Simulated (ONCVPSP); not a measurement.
Cl ONCV: all-electron and pseudo phase curves

```json
{
 "Element": "Cl",
 "Generator": "ONCVPSP 4.0.1",
 "Type": "optimised norm-conserving Vanderbilt (ONCV)",
 "Functional": "PBEsol",
 "Relativity": "scalar-relativistic",
 "Frozen core": "[Ne]",
 "Valence charge": "7",
 "Reference configuration": "3s1 3p6",
 "Partial waves": "3s: rc 1.20 bohr, ncon 3, nbas 8, qcut 5.5 1/bohr, 2 projectors, debl 3.7 Ha; 3p: rc 1.35 bohr, ncon 3, nbas 7, qcut 6.9 1/bohr, 2 projectors, debl 1.2 Ha; d scattering state at 0.32 Ha: rc 1.05 bohr, ncon 4, nbas 7, qcut 8.5 1/bohr, 2 projectors, debl 1.6 Ha",
 "Local potential": "polynomial inside 0.65 bohr (lpopt 5, dvloc0 2 Ha)",
 "Core correction": "Teter function, fcfact 2.75, rcfact 1.6"
}
```

The phase is arctan(r·R′/R) of the radial function R(r), unwrapped; energies in Ha, scanned from -2 to 5 Ha. A pole is an energy at which the radial function vanishes at the test radius. The pseudo phase is shifted by a multiple of π to meet the all-electron one at the reference energy, and phase errors are pseudo minus all-electron; the curves can meet again beyond the range given. Levels narrower than the energy grid can be missing from the lists of poles.

Problem. For each channel, where are the poles, and over which energies does the pseudopotential scatter like the atom?

Solution.

```tsv
channel	radius (bohr)	reference energy (Ha)	poles, all-electron	poles, pseudo	unbroken range about the reference energy with phases within 0.05 rad	phase error 1 Ha above the reference energy (rad)
s	1.22	-0.78	4.64	4.01, 4.76	below 4.0	-0.000
p	1.37	-0.33	3.17	3.15	the whole range	+0.000
d	1.07	0.32	none	none	the whole range	+0.000
```

Note: no bound ghost flagged; GHOST(+) flagged for s at 110.6 eV.

Phases in the p channel:

```json
{"E (Ha)": "-1.98", "all-electron": "0.712", "pseudo": "0.710"}
{"E (Ha)": "-1.62", "all-electron": "0.502", "pseudo": "0.501"}
{"E (Ha)": "-1.26", "all-electron": "0.200", "pseudo": "0.199"}
{"E (Ha)": "-0.90", "all-electron": "-0.181", "pseudo": "-0.181"}
{"E (Ha)": "-0.54", "all-electron": "-0.554", "pseudo": "-0.554"}
{"E (Ha)": "-0.18", "all-electron": "-0.842", "pseudo": "-0.842"}
{"E (Ha)": "0.18", "all-electron": "-1.042", "pseudo": "-1.042"}
{"E (Ha)": "0.54", "all-electron": "-1.180", "pseudo": "-1.180"}
{"E (Ha)": "0.90", "all-electron": "-1.279", "pseudo": "-1.279"}
{"E (Ha)": "1.26", "all-electron": "-1.353", "pseudo": "-1.353"}
{"E (Ha)": "1.62", "all-electron": "-1.410", "pseudo": "-1.410"}
{"E (Ha)": "1.98", "all-electron": "-1.457", "pseudo": "-1.457"}
{"E (Ha)": "2.34", "all-electron": "-1.496", "pseudo": "-1.497"}
{"E (Ha)": "2.70", "all-electron": "-1.531", "pseudo": "-1.532"}
{"E (Ha)": "3.06", "all-electron": "-1.562", "pseudo": "-1.563"}
{"E (Ha)": "3.42", "all-electron": "-1.590", "pseudo": "-1.593"}
{"E (Ha)": "3.78", "all-electron": "-1.618", "pseudo": "-1.623"}
{"E (Ha)": "4.14", "all-electron": "-1.646", "pseudo": "-1.654"}
{"E (Ha)": "4.50", "all-electron": "-1.674", "pseudo": "-1.687"}
{"E (Ha)": "4.86", "all-electron": "-1.705", "pseudo": "-1.726"}
```

Cost: the ONCVPSP run behind this took 4.9 s of wall time on one thread (processor not recorded).
